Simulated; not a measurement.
## Two structures, one formula

The two ends of one reaction step of CH$_{10}$OSi$_{2}$, singlet (PBE0-D4/def2-TZVP).

A:

```csv
atom,x (Å),y (Å),z (Å)
Si1,-1.3193,-1.2549,0.1673
Si2,0.1000,-0.5515,1.8921
H3,-0.6045,-2.1333,-0.7989
H4,-1.8877,-0.0960,-0.5730
H5,-2.4663,-2.0404,0.7072
H6,1.3174,-0.2865,-1.5877
O7,1.0909,0.2944,-0.8580
C8,0.7162,1.5562,-1.3701
H9,0.2727,0.9248,1.8700
H10,1.4288,-1.2078,1.7897
H11,-0.4842,-0.9129,3.2159
H12,0.4432,2.1758,-0.5158
H13,-0.1497,1.4897,-2.0381
H14,1.5424,2.0425,-1.9002
```

B:

```csv
atom,x (Å),y (Å),z (Å)
Si1,-1.7573,-0.3958,-0.7759
Si2,1.2846,-0.6491,1.8954
H3,-1.2086,-1.6354,-1.3930
H4,-2.6366,0.2710,-1.7766
H5,-2.5197,-0.7218,0.4497
H6,1.6916,-1.1676,0.5647
O7,-0.5428,0.6149,-0.3158
C8,0.3607,1.1698,-1.2451
H9,1.4247,0.8271,1.9335
H10,2.1830,-1.2404,2.9235
H11,-0.1114,-1.0504,2.1968
H12,-0.1601,1.7790,-1.9925
H13,0.9325,0.3908,-1.7624
H14,1.0593,1.8080,-0.7020
```

Basis: def2-TZVPP; cores frozen in the correlated methods. B3LYP uses VWN-RPA correlation.

(1) Which structure is lower at CCSD(T), and by how much? (Judge from chemistry; the value comes from the calculation.)

No T1 diagnostic of these runs exceeds 0.012.

## Answers

(1) The calculation gives: B, by 19.53 kcal/mol (electronic energy, against the other). By their contacts, A is a complex of Si₂H₆ ([SiH3][SiH3]) + CH₄O ([CH3][OH]) and B is a complex of CH₆OSi ([CH3][O][SiH3]) + SiH₄.

All methods give the same order:

```tsv
method	E(B) − E(A) (kcal/mol)
SPW92	-13.80
PBE-D4	-13.89
BLYP-D4	-18.96
r2SCAN-D4	-17.82
B97M-V	-17.81
PBE0-D4	-15.27
B3LYP-D4	-19.69
r2SCAN0-D4	-18.25
BHLYP-D4	-21.48
CAM-B3LYP-D4	-20.95
wB97X-V	-18.80
wB97M-V	-19.70
B2PLYP	-20.70
PBE-QIDH	-18.20
RPA on PBE	-20.38
HF	-25.02
MP2	-21.37
CCSD	-20.16
CCSD(T)	-19.53
```

Labels in which every atom is bracketed show which atoms are joined, not bond orders.

For scale, one of the runs: CCSD(T)/def2-TZVPP, 286 basis functions, launched by `dft run in.yaml --threads 8 --pin off --events-out ev --progress --plain --max-ram 19148MiB`. The run took 100 s on 8 CPU threads of an Arm Neoverse V1 (shared host), with 8.2 GiB of host memory at its peak.
